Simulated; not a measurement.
Born–Oppenheimer molecular dynamics of CH8OSiSn (12 atoms, charge 0, multiplicity 1). It starts at the highest image of a converged band. Of that band: Neighbouring images differ by up to 2.8 eV, so the band resolves the path poorly. A vibrational analysis at the climbing image gives one clearly imaginary mode, 1306i cm⁻¹, and a faint second one (21i cm⁻¹) that may be numerical noise or a soft torsion: probably a first-order saddle point.

These are results of RKS PBE-D4/def2-SVP, not measurements.

```json
{
 "ensemble": "NVE (velocity Verlet)",
 "time step": "0.5 fs",
 "steps asked": "200",
 "starting velocities drawn for": "100 K",
 "seed": "4917"
}
```

First frame:

```xyz
12
Properties=species:S:1:pos:R:3
C -1.417 1.395 -0.232
Si -1.228 0.074 1.126
O 0.100 -1.086 0.567
Sn 1.857 -1.174 -0.552
H -1.775 0.963 -1.187
H -0.442 1.900 -0.409
H -2.140 2.177 0.085
H -1.007 -1.560 0.789
H -0.675 0.858 2.315
H 2.417 0.451 -0.751
H 1.419 -1.902 -2.055
H 2.968 -2.151 0.338
```

Problem. How far do the bonds stretch over the last three quarters of this one trajectory? (Pairs bonded in most of those frames.)

Solution. 
```csv
bond,mean (Å),spread (Å),shortest,longest
C1–Si2,1.944,0.022,1.91,1.99
C1–H5,1.110,0.007,1.10,1.12
C1–H6,1.113,0.009,1.10,1.13
C1–H7,1.116,0.008,1.10,1.13
Si2–H9,1.554,0.016,1.53,1.59
O3–Sn4,2.113,0.038,2.07,2.19
O3–H8,0.982,0.014,0.96,1.01
Sn4–H10,1.715,0.018,1.68,1.75
Sn4–H11,1.729,0.023,1.69,1.76
Sn4–H12,1.727,0.018,1.70,1.75
```

Mean temperature of the second half: 243 K. The conserved energy stayed within 0.037 meV per atom of its start (net change 0.017 meV per atom), so the integration is sound. The system heated up, since it started high on the potential surface and ran downhill. A run of 0.1 ps of so small a system gives no equilibrium averages. The orbitals stay closed-shell, which can raise the energy where a bond breaks towards radicals; this wasn't checked here.

Time of the run: 7.6 min on 2 threads of Arm Neoverse V1, with other jobs on the host, peak memory 0.15 GiB.
